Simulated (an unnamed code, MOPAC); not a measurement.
Species: C2H5F2Ge, net charge 0, doublet state. SMILES: [CH2][Ge]([CH3])([F])[F]

Atoms: C1, Ge2, C3, F4, F5, H6, H7, H8, H9, H10. Bonds: C1-Ge2, C1-H6, C1-H7, Ge2-C3, Ge2-F4, Ge2-F5, C3-H8, C3-H9, C3-H10.

Bond lengths (Å) and angles (degrees) optimised at PM7 with MOPAC; MNDO with MOPAC; HF/STO-3G with the unnamed code; HF/3-21G with the unnamed code, each started from the B3LYP-D3(BJ)/def2-TZVP structure (unnamed code) of the last column. A row stands for all coordinates that are equal there; 11 of 20 kinds are shown. No wavenumbers were computed at PM7, MNDO, HF/STO-3G, so these may be saddle points.

```
coordinate             PM7   MNDO  HF/STO-3G        HF/3-21G  B3LYP-D3(BJ)/def2-TZVP
----------  --------------  -----  ---------  --------------  ----------------------
C1-Ge2               1.909  1.883      1.862           1.918                   1.913
C1-H6                1.059  1.085      1.080           1.076                   1.082
Ge2-C3               1.970  1.936      1.895           1.930                   1.936
Ge2-F4               1.454  1.744      1.683           1.694                   1.745
Ge2-F5               1.454  1.744      1.683           1.694                   1.748
C3-H8                1.088  1.107      1.082           1.084                   1.089
C1-Ge2-C3            111.4  114.8      113.2           112.3                   120.2
C1-Ge2-F4            110.2  110.0      110.1           110.3                   106.8
C1-Ge2-F5   109.0 to 110.2  109.9      110.0  110.3 to 110.7                   108.9
C3-Ge2-F5            109.0  109.8      109.9           110.7                   107.3
F4-Ge2-F5            106.9  101.6      103.3           102.0                   103.5
```

A range marks coordinates that this level makes unequal.

Mean signed difference of all 9 bond lengths from B3LYP-D3(BJ)/def2-TZVP: PM7 -0.067 Å, MNDO 0.003 Å, HF/STO-3G -0.027 Å, HF/3-21G -0.015 Å.
